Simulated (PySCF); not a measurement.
# MSn cations for M along the halogens

HF with double-zeta basis sets in PySCF, for the lowest determinant that a PBE0 search found; no spin–orbit coupling. De refers to high-spin ground-configuration atoms (the charge goes to the atom of lower measured ionisation energy or higher electron affinity, which is not always the lowest computed limit). A positive dipole points towards Sn; it is taken about the centre of mass and depends on that origin.

```json
{"M": "F", "basis": "x2c-SVPall", "reference": "RHF", "charged atom": "Sn+", "state (unpaired electrons)": "singlet (closed shell)", "Re (Å)": "1.883", "ωe (cm⁻¹)": "736", "De (eV)": "2.91", "μ (D)": "3.89"}
{"M": "Cl", "basis": "def2-SVP", "reference": "RHF", "charged atom": "Sn+", "state (unpaired electrons)": "singlet (closed shell)", "Re (Å)": "2.290", "ωe (cm⁻¹)": "439", "De (eV)": "2.64", "μ (D)": "3.42"}
{"M": "Br", "basis": "def2-SVP", "reference": "RHF", "charged atom": "Sn+", "state (unpaired electrons)": "singlet (closed shell)", "Re (Å)": "2.426", "ωe (cm⁻¹)": "305", "De (eV)": "2.37", "μ (D)": "4.71"}
{"M": "I", "basis": "x2c-SVPall", "reference": "RHF", "charged atom": "Sn+", "state (unpaired electrons)": "singlet (closed shell)", "Re (Å)": "2.614", "ωe (cm⁻¹)": "247", "De (eV)": "2.08", "μ (D)": "5.01"}
{"M": "At", "basis": "def2-SVP", "reference": "RHF", "charged atom": "Sn+", "state (unpaired electrons)": "singlet (closed shell)", "Re (Å)": "2.699", "ωe (cm⁻¹)": "211", "De (eV)": "n/a", "μ (D)": "6.13"}
```

The shortest bond is that of SnF⁺ (1.883 Å), the longest that of SnAt⁺ (2.699 Å).

The rows differ in basis set, which adds steps of its own.

Down a group the atoms grow and get heavier, so bonds lengthen and wavenumbers fall; this series shows no clear exception.

These are scalar-relativistic numbers at best; spin–orbit coupling would shift them, the dissociation energy most. For an ion De counts to the pair picked by the measured ionisation energies or electron affinities, which need not be the lowest pair at this level. Where the molecule has an RHF reference, its open-shell atoms are computed with UHF. Hartree–Fock leaves out correlation, which carries a large part of most bond energies and some tenths to 1 eV of ionisation energies.
